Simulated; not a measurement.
Consider the cleavage of the Si–Si bond: `[SiH3][SiH]1CBC1` + `OCCO` → `OCCO[SiH3]` + `B1C[SiH2]C1`.

Computed with an electronic-structure code on PBE0-D4/def2-TZVP structures; ΔE is electronic, products minus reactants. CCSD(T)/CBS is the MP2 limit (def2-TZVPP, def2-QZVPP) plus CCSD(T) − MP2 in def2-TZVPP, frozen cores. This one scheme is used for every species. DFT in def2-TZVPP. B3LYP here is the variant with VWN-RPA as its local correlation; programs differ in this. One conformer a species, not always the lowest.

Problem. Is it downhill or uphill in electronic energy at CCSD(T)/CBS, and by how much? (Best estimate.)

Solution. The calculation gave: Downhill: ΔE = -84.4 kJ/mol.

Problem. What do these levels give: PBE0-D4, B3LYP-D4, PBE, r2SCAN, PBE0, CCSD/CBS(def2)? (An estimate is asked.)

Solution. The calculation gave: PBE0-D4 -66.6, B3LYP-D4 -84.4, PBE -61.1, r2SCAN -78.8, PBE0 -68.5, CCSD/CBS(def2) -88.7 kJ/mol.

Largest T1 diagnostic among the species: 0.013.

The D4 term adds +3.2 kJ/mol with B3LYP and +1.9 kJ/mol with PBE0; it sums over pairs of atoms, weighted by their polarisabilities, and B3LYP, whose exchange is more repulsive, gets the larger term. In def2-TZVPP, CCSD(T) changes the Hartree–Fock value by +28.3 kJ/mol (the triples alone add +4.2 kJ/mol) and MP2 changes it by +21.6 kJ/mol.

Wall-clock times of runs on species here (10 to 14 atoms): PBE0-D4/def2-TZVPP single point (4 runs), 2.9 to 6 s each on 2 to 4 threads; CCSD(T)/def2-TZVPP single point (4 runs), 11 s to 17 min each on 2 to 4 threads, plus one NVIDIA H100 GPU for one of the runs. They ran on AMD EPYC 7R13 or Arm Neoverse V1. The hosts and some GPUs were shared, so the times are rough. The program was a development build.
